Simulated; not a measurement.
One group Y is varied and pulled off as a radical: Y-SnCl3. All species are isolated molecules in the gas phase. Each species was relaxed from one start; no search for lower structures was made at this level. In the def2 sets, heavy atoms carry core potentials. Strings in code marks are SMILES.

All values below come from CAM-B3LYP-D3(BJ)/def2-TZVP // PBE0-D3(BJ)/def2-SVP.

A: Y = trifluoromethyl
B: Y = ethyl (`[Cl][Sn]([Cl])([CH2]C)[Cl]`)
C: Y = isopropyl (`C[CH](C)[Sn]([Cl])([Cl])[Cl]`)
D: Y = vinyl (`[Cl][Sn]([Cl])([CH]=C)[Cl]`)
E: group removed as a radical
F: Y = tert-butyl (`C[C](C)(C)[Sn]([Cl])([Cl])[Cl]`)

Task: A design calls for the lowest dipole moment in this set. Which member fits?

Result: A (0.48 D); next is E (2.22 D).
